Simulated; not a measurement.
Reactions of C₆H₁₅In, SMILES `C[CH](C)[InH][CH](C)C`.

Gas-phase electronic energies from the program, PBE0-D4/def2-TZVP geometries. CBS: MP2 limit from def2 TZ/QZ plus the TZ coupled-cluster correction, frozen cores. This one scheme is used for every species, atoms too. DFT in def2-TZVPP. No spin–orbit coupling; open shells (•) take unrestricted orbitals. Spin–orbit coupling would lower the free atoms: a little for C; strongly for In. Elements past krypton have def2 core potentials. For Ge, In, Sn, Zr outer-core shells are correlated without core-valence functions, so the limit isn't a true one: a few kJ/mol of doubt a bond, and 10 to 20 or more in all where bonds break to atoms. Scalar relativity is left out up to krypton. One conformer a species, not always the lowest.

```
                                                                                                reaction  CCSD(T)/CBS(def2) (kJ/mol)
                                           `C[CH](C)[InH][CH](C)C` + `BN` → `BNC(C)C` + `C[CH](C)[InH2]`                           ?
                                    `C[CH](C)[InH][CH](C)C` + `CCSC` → `C[CH2][InH][CH](C)C` + `CSC(C)C`                          -9
                          `C[CH](C)[InH][CH](C)C` + `C1C[SiH2]1` → `CC1C[SiH2]1` + `C[CH2][InH][CH](C)C`                          -4
                                       `C[CH](C)[InH][CH](C)C` + `CCC` → `C[CH](C)[InH2]` + `CC(C)C(C)C`                           ?
                          `C[CH](C)[InH][CH](C)C` + `[OH][Ge][F]` → `CC(C)[O][Ge][F]` + `C[CH](C)[InH2]`                          38
                `C[CH](C)[InH][CH](C)C` + `CC(C)[O][Sn][OH]` → `CC(C)[O][Sn][O]C(C)C` + `C[CH](C)[InH2]`                          25
                                                  `C[CH](C)[InH][CH](C)C` → `[CH3][In]([CH3])[C](C)(C)C`                         -52
                                `C[CH](C)[InH][CH](C)C` + `N=C(F)F` → `CN=C(F)F` + `C[CH2][InH][CH](C)C`                          23
                                                            `C[CH](C)[InH][CH](C)C` → 6 C• + 15 H• + In•                           ?
`C[CH](C)[InH][CH](C)C` + `[OH][Zr]([OH])([OH])[Cl]` → `CC(C)[O][Zr]([OH])([OH])[Cl]` + `C[CH](C)[InH2]`                          22
```

**Question.** Fill in the missing values. (Best estimate.)

**Answer.** Computed: `C[CH](C)[InH][CH](C)C` + `BN` → `BNC(C)C` + `C[CH](C)[InH2]`: +20.6 kJ/mol; `C[CH](C)[InH][CH](C)C` + `CCC` → `C[CH](C)[InH2]` + `CC(C)C(C)C`: +3.0 kJ/mol; `C[CH](C)[InH][CH](C)C` → 6 C• + 15 H• + In•: +8141.3 kJ/mol.

Largest T1 diagnostic: 0.016, for `[OH][Zr]([OH])([OH])[Cl]`.

Wall-clock times of runs on species here (4 to 23 atoms): PBE0-D4/def2-TZVPP single point (20 runs), 0.65 to 7.5 s each on 2 to 4 threads, plus one NVIDIA H100 GPU for 8 of the runs; PBE0-D4/def2-TZVP relaxation (20 runs), 3.3 s to 3 min each on 2 to 4 threads, plus one NVIDIA H100 GPU for 8 of the runs; CCSD(T)/def2-TZVPP single point (20 runs), 2.1 s to 17 min each on 2 to 4 threads, plus one NVIDIA H100 GPU for 9 of the runs; PBE0-D4/def2-TZVP vibrational analysis (12 runs), 9 s to 10 min each on 2 to 4 threads. They ran on various AMD EPYC, Arm Neoverse and Intel Xeon processors (where recorded). Some hosts and some GPUs were shared, so the times are rough. The program was a development build.
